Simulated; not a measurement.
Question: Predict a relaxed structure of Ta(NSiMe3)Cl3 (C3H9Cl3NSiTa), charge 0, singlet, at PBE0-D4/def2-SVP.

Answer: 
Cartesian coordinates in Å:
```
Ta 1.362 -0.801 -2.507
N 0.551 -0.335 -1.030
Si -0.258 0.148 0.469
C -1.858 0.998 -0.006
C 0.895 1.314 1.375
C -0.577 -1.409 1.460
H -2.510 0.317 -0.574
H -2.406 1.329 0.891
H -1.661 1.883 -0.631
H 0.443 1.655 2.320
H 1.848 0.816 1.613
H 1.116 2.201 0.762
H -1.220 -2.105 0.901
H 0.367 -1.927 1.691
H -1.077 -1.171 2.413
Cl 3.204 -2.031 -1.867
Cl 1.938 1.163 -3.569
Cl -0.159 -2.045 -3.712
```
Point group C3 (tolerance 0.1 Å). The metal has 4 neighbours: N 1.75 Å, Cl 2.31 Å, Cl 2.31 Å, Cl 2.31 Å. This is one stationary point.

In the def2 sets Ta takes a core potential; there is no spin–orbit coupling. The relaxation made no stability test and no search for a lower SCF solution.

Cost: the PBE0-D4/def2-SVP relaxation behind this (18 atoms in its input) took 28 s (wall time) on 4 threads of Intel Xeon 6975P-C. The host was shared, so the time is rough. The program was a development build.
